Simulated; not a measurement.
Kinetic energies: the exact non-interacting value of the Kohn-Sham orbitals and orbital-free approximations, as 100 (|E| - |E exact|)/|E exact|, negative where the magnitude is too small. Species: Cr [Ar] 3d5 4s1; Cr+ [Ar] 3d5; Li [He] 2s1. Method: non-relativistic Kohn-Sham, LDA (Slater exchange, Perdew-Wang correlation), spin-polarised, spherical densities, point nucleus; computed with a radial shooting solver on a logarithmic mesh with Libxc functionals. Every spin shell is full or empty, so the densities are truly spherical. Functionals are evaluated on that one density, not self-consistently.

functional,Cr,Cr+,Li
exact (hartree),1040.86,1040.59,7.24942
Thomas-Fermi,-6.71,-6.72,-10.30
von Weizsacker,-46.68,-46.67,-2.82
LC94,-0.04,-0.04,+0.29
APBEK,+0.07,+0.06,+0.24
revAPBEK,+0.34,+0.34,+1.10
Perdew 92,-0.78,-0.78,+0.52
Thakkar,-0.40,-0.40,+0.55
Pearson,-1.37,-1.38,-4.11
PG1,+20.55,+20.56,+49.96
DePristo-Kress,-0.10,-0.11,-0.30
Ernzerhof,-0.33,-0.33,+3.30

Cost: 3 timed runs behind this took 0.08 to 0.25 s of wall time each, on one thread (processor not recorded).
